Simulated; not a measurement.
The gradient vanishes at this geometry of AsH4.

```xyz
5

As     0.0000     0.0000     0.6261
H      1.3955     0.0000    -0.1565
H      0.0000     1.3955    -0.1565
H     -1.3955     0.0000    -0.1565
H      0.0000    -1.3955    -0.1565
```
Charge 0, spin multiplicity 2.

**Question.** A frequency calculation with frozen-core CCSD(T)/def2-TZVP, unrestricted follows. What does it show?

**Answer.** First-order saddle, 983i cm⁻¹. Harmonic wavenumbers (cm⁻¹): 983i, 467, 467, 886, 1114, 1492 (the lowest ones). The lowest imaginary mode moves mainly H2, H3, H4, H5. Stepping along it and relaxing lowers the energy by 96.7 kJ/mol: the bonds are kept, in a shape that is four-coordinate with largest angles of 173° and 97° (that point against this one: As–H 1.51/1.65 against 1.60 Å; sorted bond angles differing by up to 52°), and the point group is then C2v (minimum). At the final point <S²> of the reference = 0.80.
